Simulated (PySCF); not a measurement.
## Assigning NMR signals

Molfile (atoms numbered from 1):
```
C6H14OSi
     RDKit          3D

 22 21  0  0  0  0  0  0  0  0999 V2000
    2.8506    1.1929   -0.1992 C   0  0  0  0  0  0  0  0  0  0  0  0
    2.0347    0.0132   -0.6550 C   0  0  0  0  0  0  0  0  0  0  0  0
    2.0926   -0.4105   -1.7878 O   0  0  0  0  0  0  0  0  0  0  0  0
    0.8462   -0.8011    0.6234 Si  0  0  0  0  0  4  0  0  0  0  0  0
   -0.9385   -0.2918    0.1285 C   0  0  0  0  0  0  0  0  0  0  0  0
   -1.9255   -0.7592    1.1992 C   0  0  0  0  0  0  0  0  0  0  0  0
   -1.3030   -0.9395   -1.2093 C   0  0  0  0  0  0  0  0  0  0  0  0
   -1.0442    1.2294   -0.0142 C   0  0  0  0  0  0  0  0  0  0  0  0
    2.1880    1.9456    0.2224 H   0  0  0  0  0  0  0  0  0  0  0  0
    3.5216    0.8617    0.5908 H   0  0  0  0  0  0  0  0  0  0  0  0
    3.4264    1.6177   -1.0186 H   0  0  0  0  0  0  0  0  0  0  0  0
    1.0112   -2.2529    0.5545 H   0  0  0  0  0  0  0  0  0  0  0  0
    1.1803   -0.2875    1.9586 H   0  0  0  0  0  0  0  0  0  0  0  0
   -2.9445   -0.4934    0.9190 H   0  0  0  0  0  0  0  0  0  0  0  0
   -1.8791   -1.8386    1.3247 H   0  0  0  0  0  0  0  0  0  0  0  0
   -1.7044   -0.2972    2.1589 H   0  0  0  0  0  0  0  0  0  0  0  0
   -2.2997   -0.6289   -1.5230 H   0  0  0  0  0  0  0  0  0  0  0  0
   -1.2958   -2.0246   -1.1288 H   0  0  0  0  0  0  0  0  0  0  0  0
   -0.5961   -0.6516   -1.9848 H   0  0  0  0  0  0  0  0  0  0  0  0
   -2.0661    1.5138   -0.2647 H   0  0  0  0  0  0  0  0  0  0  0  0
   -0.3922    1.5896   -0.8080 H   0  0  0  0  0  0  0  0  0  0  0  0
   -0.7727    1.7324    0.9126 H   0  0  0  0  0  0  0  0  0  0  0  0
  1  2  1  0
  2  3  2  0
  2  4  1  0
  4  5  1  0
  5  6  1  0
  5  7  1  0
  5  8  1  0
  1  9  1  0
  1 10  1  0
  1 11  1  0
  4 12  1  0
  4 13  1  0
  6 14  1  0
  6 15  1  0
  6 16  1  0
  7 17  1  0
  7 18  1  0
  7 19  1  0
  8 20  1  0
  8 21  1  0
  8 22  1  0
M  END
```

PySCF 2.14.0 with density-fitted response routines calculation with shielding tensors at PBE0/pcSseg-1 (GIAO) and GFN2-xTB structure; equivalent nuclei averaged, relativity neglected, single conformer, no solvent model.

δ = σ(ref) − σ, references computed at the same level: ¹³C (186.93 ppm), ¹H (31.72 ppm) vs TMS.

Question: Assign these signals to the numbered atoms. ¹³C{¹H} NMR (computed): δ 246.1, 45.0, 29.4, 22.3.

Answer: 
246.1 → C2, carbonyl carbon
45.0 → C1, methyl carbon α to a carbonyl: the adjacent C=O deshields it moderately
29.4 → C6/C7/C8, methyl carbon: saturated and bonded to C and H only
22.3 → C5, fully substituted sp3 carbon bonded to Si

Question: Assign these signals to the numbered atoms. ¹H NMR (500 MHz, computed): δ 4.07 (s, 2H), 2.49 (s, 3H), 1.07 (s, 9H).

Answer: 
| δ (ppm) | atoms | environment | reason |
| --- | --- | --- | --- |
| 4.07 | H12/H13 | hydrogen on a silicon bonded to 2 C | – |
| 2.49 | H9/H10/H11 | hydrogen on a methyl carbon α to a carbonyl | α to C=O |
| 1.07 | H14/H15/H16/H17/H18/H19/H20/H21/H22 | hydrogen on a methyl carbon | – |

Shifts are as computed. Against solution values, carbons near 30 ppm lie about +3 ppm off and those near 130 ppm about +5 ppm. Of 1211 compounds with measured shifts, 218 miss one by over three times the rms of a fit or turn the order of signals round; such compounds aren't used in these exercises. No couplings were computed; multiplicities are counted from neighbouring protons, with m where these are inequivalent, close in shift, in a saturated or five-membered ring or joined by F or P, and br s for small geminal =CH2 splittings.

Timing: the PBE0/pcSseg-1 NMR shielding run behind this (22 atoms in its input) took 2 min of wall time on one thread (processor not recorded).
